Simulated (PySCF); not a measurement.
Compound: C₇H₈FNO.
Numbering: `[CH2:1]=[C:2]([F:3])[C:4](=[CH2:5])/[CH:6]=[CH:7]/[NH:8][CH:9]=[O:10]` (hydrogens: H11, H12 on C1; H13, H14 on C5; H15 on C6; H16 on C7; H17 on N8; H18 on C9)

Structure optimised with GFN2-xTB, isolated species.

(1) Give the optimised bond lengths and angles.

Results:

(1) 
| bond | length (Å) |
| --- | --- |
| C1=C2 | 1.324 |
| C2–F3 | 1.357 |
| C2–C4 | 1.470 |
| C4=C5 | 1.340 |
| C4–C6 | 1.453 |
| C6=C7 | 1.335 |
| C7–N8 | 1.384 |
| N8–C9 | 1.360 |
| C9=O10 | 1.202 |
| C1–H11 | 1.075 |
| C1–H12 | 1.072 |
| C5–H13 | 1.076 |
| C5–H14 | 1.076 |
| C6–H15 | 1.083 |
| C7–H16 | 1.079 |
| N8–H17 | 1.010 |
| C9–H18 | 1.105 |

A selection of angles:
| angle | degrees |
| --- | --- |
| C1–C2–F3 | 118.3 |
| C1–C2–C4 | 128.2 |
| F3–C2–C4 | 113.4 |
| C2–C4–C5 | 119.3 |
| C2–C4–C6 | 119.8 |
| C5–C4–C6 | 120.9 |
| C4–C6–C7 | 125.7 |
| C6–C7–N8 | 123.2 |
| C7–N8–C9 | 123.0 |
| N8–C9–O10 | 125.2 |
| H17–N8–C7 | 117.5 |
| H17–N8–C9 | 119.5 |

Dihedral angles: C1–C2–C4–C5 -145° (anticlinal); C2–C4–C6–C7 21° (synperiplanar); C4–C6–C7–N8 178° (antiperiplanar); C6–C7–N8–C9 179° (antiperiplanar); C7–N8–C9–O10 0° (synperiplanar). The mirror-image conformer, all signs reversed, is as good.

The C–C distances run from 1.324 Å (C1=C2, drawn double) to 1.470 Å (C2–C4, drawn single), a spread of 0.146 Å. N8 (amide nitrogen) is planar (angles 123.0°, 119.5° and 117.5°, sum 360.0°, 0.00 Å off the plane of its three neighbours). The 2 C–N bonds span 1.360 Å (N8–C9, drawn single) to 1.384 Å (C7–N8, drawn single), a spread of 0.024 Å. Of the pairs four or more bonds apart, O10···H16 is among the closest relative to their van der Waals radii: 2.46 Å, 90 % of the sum of Bondi's values.

Point group: C1 (no symmetry element, even within 0.4 Å). No GFN2-xTB frequencies stand behind this structure, so it isn't proved a minimum. The numbers are those of one conformer.

All values are computed, not measured.

The PBE0/pcSseg-1 NMR shielding run behind this (18 atoms in its input) took 42 s on one thread (processor not recorded).
